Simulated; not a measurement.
Task: These are the eigenvalues of the occupied orbitals of an atom or ion with whole-number occupations (hartree). Method: scalar-relativistic Kohn-Sham, BLYP, spin-polarised, spherical densities, finite nucleus; Fermi nuclear charge, rms radius of each element as measured or else 0.836 A^(1/3) + 0.57 fm; computed with a radial shooting solver on a logarithmic mesh with Libxc functionals.

orbital  eigenvalue
1s up     -4580.007
1s down   -4579.994
2s up     -1022.509
2s down   -1021.580
2p up     -881.9145
2p down   -881.1140
3s up     -389.3877
3s down   -388.1964
3p up     -349.4025
3p down   -348.2460
3d up     -319.8136

Which element is it, and in what charge state? The configuration may be excited. Open shells, if any, are filled with parallel spins first.

Result: Z = 93, neptunium, charge +71: Np71+ in [Ar] 3d4. The list shows which subshells hold electrons but not how many an open one holds; the 1s level, -4580 hartree, gives Z - s = 95.7 by -(Z - s)^2/2, which with screening and relativity narrows Z to a few neighbours, and the depths of the outer levels then fix element, charge and occupations together.

Run time: the calculation behind this needed 0.13 s on one thread (processor not recorded).
